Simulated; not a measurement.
Species: Rn72+. Configuration: [Ne] 3s2 3p2 (the NIST ground configuration). Calculated with a radial shooting solver on a logarithmic mesh with Libxc functionals: non-relativistic Kohn-Sham, LB94 model potential, spin-polarised, spherical densities, point nucleus; open shells are filled with parallel spins first (spin-orbit coupling, left out, can overturn this in heavy ions); relativity is left out, which matters for an element this heavy.

Radial electron density D(r) = 4 pi r^2 rho(r):

```
   r/bohr * D(r) (the largest magnitude, 133, reaches the edge; | marks zero)
0.0006522 |*
0.0007237 |*
0.0008095 |*
0.0008982 | *
 0.001005 | *
 0.001115 | *
 0.001247 |  *
 0.001384 |   *
 0.001547 |   *
 0.001731 |    *
 0.001921 |     *
 0.002148 |       *
 0.002384 |        *
 0.002666 |          *
 0.002958 |            *
 0.003309 |              *
 0.003672 |                *
 0.004107 |                   *
 0.004593 |                      *
 0.005097 |                         *
 0.005701 |                            *
 0.006326 |                               *
 0.007075 |                                   *
 0.007851 |                                     *
 0.008781 |                                        *
 0.009744 |                                          *
   0.0109 |                                            *
  0.01219 |                                            *
  0.01353 |                                            *
  0.01513 |                                           *
  0.01679 |                                          *
  0.01878 |                                         *
  0.02083 |                                       *
   0.0233 |                                      *
  0.02586 |                                      *
  0.02892 |                                        *
  0.03235 |                                          *
   0.0359 |                                              *
  0.04015 |                                                  *
  0.04455 |                                                    *
  0.04983 |                                                      *
  0.05529 |                                                     *
  0.06185 |                                                 *
  0.06862 |                                           *
  0.07676 |                                   *
  0.08585 |                           *
  0.09526 |                     *
   0.1066 |                *
   0.1182 |              *
   0.1322 |              *
   0.1467 |              *
   0.1641 |             *
   0.1821 |           *
   0.2037 |        *
   0.2278 |     *
   0.2528 |  *
   0.2828 | *
   0.3138 |*
   0.3509 *
   0.3894 *
   0.4356 *
   0.4833 *
   0.5406 *
```

D(r) has 2 maxima, at r = 0.0127, 0.0506 bohr, and minima at 0.0245 bohr, inside which lie 2.05 electrons.

The run behind this took 0.12 s (wall time) on one thread (processor not recorded).
